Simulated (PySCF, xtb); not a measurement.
## Two isomers of C2H7FSi

Structure I: `CC[SiH2]F`, a singlet. Structure II: `C[SiH](C)F`, a singlet. Both are isolated molecules in the gas phase, relaxed with PBE0-D3(BJ)/pcseg-1; the shapes shown needn't be the lowest conformers.

I (Å):

```xyz
11

C    -1.0911   -1.1177    0.6239
C     0.1953   -1.5879    1.2962
F     0.4119    0.6000    3.1165
Si    1.2612   -0.2179    1.9793
H    -1.7336   -0.5742    1.3269
H    -1.6713   -1.9624    0.2324
H    -0.8827   -0.4449   -0.2178
H     0.8210   -2.1562    0.5895
H    -0.0269   -2.2834    2.1192
H     1.6288    0.7640    0.9195
H     2.4832   -0.7584    2.6379
```

II (Å):

```tsv
atom	x (Å)	y (Å)	z (Å)
C	-1.3952	-1.3342	1.1016
C	1.4609	-0.6985	2.1052
F	0.0934	0.9100	0.2120
Si	0.2814	-0.6551	0.6673
H	-1.8423	-0.7781	1.9350
H	-2.0791	-1.2742	0.2464
H	-1.3175	-2.3883	1.3989
H	0.8542	-1.3701	-0.5099
H	1.0617	-0.1386	2.9602
H	2.4295	-0.2613	1.8341
H	1.6357	-1.7333	2.4279
```

Runs give these differences E(II) − E(I): GFN2-xTB +4.3 kcal/mol; HF/STO-3G −13.9 kcal/mol (at GFN2-xTB geometries); r2SCAN-D4/def2-SVP −14.8 kcal/mol (at GFN2-xTB geometries).

Estimate E(II) − E(I) at the level CCSD(T)/def2-SVP + ΔMP2/def2-TZVPP.

Calculated at CCSD(T)/def2-SVP + ΔMP2/def2-TZVPP: E(II) − E(I) = −14.3 kcal/mol, so structure II lies lower.

The same difference at several levels:

| level | geometry | E(II) − E(I) (kcal/mol) | departure from the last row (kcal/mol) | job, with rough time for the two |
| --- | --- | --- | --- | --- |
| GFN2-xTB | GFN2-xTB | +4.3 | +18.6 | optimisation |
| HF/STO-3G | GFN2-xTB | −13.9 | +0.5 | single point, 1.5 s |
| r2SCAN-D4/def2-SVP | GFN2-xTB | −14.8 | −0.4 | single point, 17 s |
| PBE0-D3(BJ)/pcseg-1 | PBE0-D3(BJ)/pcseg-1 | −14.2 | +0.1 | optimisation, 2 min |
| HF/def2-SVP | PBE0-D3(BJ)/pcseg-1 | −12.5 | +1.8 | part of the CCSD(T) run |
| MP2/def2-SVP | PBE0-D3(BJ)/pcseg-1 | −12.4 | +1.9 | part of the CCSD(T) run |
| CCSD(T)/def2-SVP | PBE0-D3(BJ)/pcseg-1 | −11.6 | +2.7 | single point |
| CCSD(T)/def2-SVP + ΔMP2/def2-TZVPP | PBE0-D3(BJ)/pcseg-1 | −14.3 |  | single point, 2.3 min |

As drawn, II has 1 C–Si, 1 C–H in place of 1 C–C, 1 Si–H.

GFN2-xTB puts the two in the other order. The largest departure from CCSD(T)/def2-SVP + ΔMP2/def2-TZVPP is that of GFN2-xTB, 18.6 kcal/mol. The last row adds to CCSD(T) the change of the MP2 difference between the two basis sets, here −2.7 kcal/mol.

With thermal terms from frequencies at re-optimised GFN2-xTB minima (ideal gas, soft modes damped towards free rotors, one conformer each, 298.15 K, 1 atm): on the last row, ΔE + ΔZPE = −14.2, ΔH = −13.8, ΔG = −14.6 kcal/mol.

The correlated steps freeze 8 core orbitals. Run with PySCF 2.14.0, xtb 6.7.1; the last row on 2 threads of Intel(R) Xeon(R) Platinum 8488C (Sapphire Rapids) on a shared host.
